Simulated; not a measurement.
Si4+, 10 electrons, occupied as [Ne].

Calculated with a radial shooting solver on a logarithmic mesh with Libxc functionals: scalar-relativistic Kohn-Sham, LDA (Slater exchange, Perdew-Wang correlation), spin-unpolarised, spherical densities, finite nucleus; Fermi nuclear charge, rms radius 3.1224 fm.

Energy parts (eV):
part                      energy
total                  -7756.068
kinetic                 7770.114
electron-nucleus      -18000.798
Hartree                 2975.745
exchange-correlation    -501.130

Orbitals (lengths in bohr, moments of r in powers of bohr; r(90%) holds 90 % of the orbital's charge):
1s: occ. 2; eigenvalue (eV) -1833.534; <r^4> 0.0007286; <r^2> 0.01678; r(90%) 0.199
2s: occ. 2; eigenvalue (eV) -191.6160; <r^4> 0.2677; <r^2> 0.3825; r(90%) 0.891
2p: occ. 6; eigenvalue (eV) -148.5836; <r^4> 0.2740; <r^2> 0.3547; r(90%) 0.891

The highest occupied level is 2p at -148.58 eV. The electron density at the nucleus is 1888 e/bohr^3 (large components only). The density falls to 0.001 e/bohr^3 at r = 1.79 bohr. For comparison, the ionisation energy in NIST's Atomic Spectra Database is 166.77 eV (measured). In exact Kohn-Sham theory the highest level is minus the ionisation energy, but local and semilocal functionals leave it too shallow, through self-interaction and a potential that decays too fast; potentials with the right tail come closer.

Cost: the calculation behind this took 0.06 s of wall time on one thread (processor not recorded).
